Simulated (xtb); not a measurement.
xtb input (GFN2-xTB):

```bash
xtb mol.xyz --gfn 2 --ohess tight --chrg -1 --uhf 0
```
mol.xyz:
```
3

Si     1.64233581     0.40426167    -0.03047214
Si    -0.40651923     0.44617465    -0.01008353
H     -1.23878896    -0.85435322    -0.02632940
```

From its output:

```
[ERROR] Program stopped due to fatal error
-3- Single point calculation terminated
-2- xtb_calculator_singlepoint: Electronic structure method terminated
-1- scf: Self consistent charge iterator did not converge
########################################################################
```

Convergence was not reached.
